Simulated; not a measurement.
Kinetic energies: the exact non-interacting value of the Kohn-Sham orbitals and orbital-free approximations, as 100 (|E| - |E exact|)/|E exact|, negative where the magnitude is too small. Species: In+ [Kr] 4d10 5s2; Tb4+ [Xe] 4f7; Cm+ [Rn] 5f7 7s2; Hg34+ [Kr] 4d10; H 1s1. All-electron calculation, non-relativistic Kohn-Sham, PBE, spin-polarised, spherical densities, point nucleus. Program: a radial shooting solver on a logarithmic mesh with Libxc functionals. Every spin shell is full or empty, so the densities are truly spherical. Functionals are evaluated on that one density, not self-consistently.

functional	In+	Tb4+	Cm+	Hg34+	H
exact (hartree)	5739.59	11223.3	28391.5	17789.9	0.494812
Thomas-Fermi	-5.32	-4.97	-4.34	-4.90	-8.99
von Weizsacker	-58.17	-61.89	-66.71	-63.01	0.00
TF + vW	+36.52	+33.15	+28.96	+32.09	+91.01
TF + vW/5	+3.05	+2.66	+2.32	+2.50	+11.01
LC94	+0.08	-0.01	+0.04	-0.08	+1.69
APBEK	+0.13	+0.03	+0.06	-0.05	+1.56
revAPBEK	+0.31	+0.18	+0.19	+0.10	+2.46
Thakkar	-0.55	-0.73	-0.81	-0.84	+1.92
Pearson	-0.91	-0.92	-0.77	-0.99	-2.89
LKT	+19.34	+17.28	+14.87	+16.69	+61.68
PG1	+15.20	+13.51	+11.57	+13.05	+54.24
DePristo-Kress	-0.08	-0.20	-0.19	-0.28	+1.98
Ernzerhof	-0.39	-0.49	-0.45	-0.54	+5.74

Timing: 5 timed runs behind this took 0.11 to 0.48 s of wall time each (median 0.32 s), on one thread (processor not recorded).
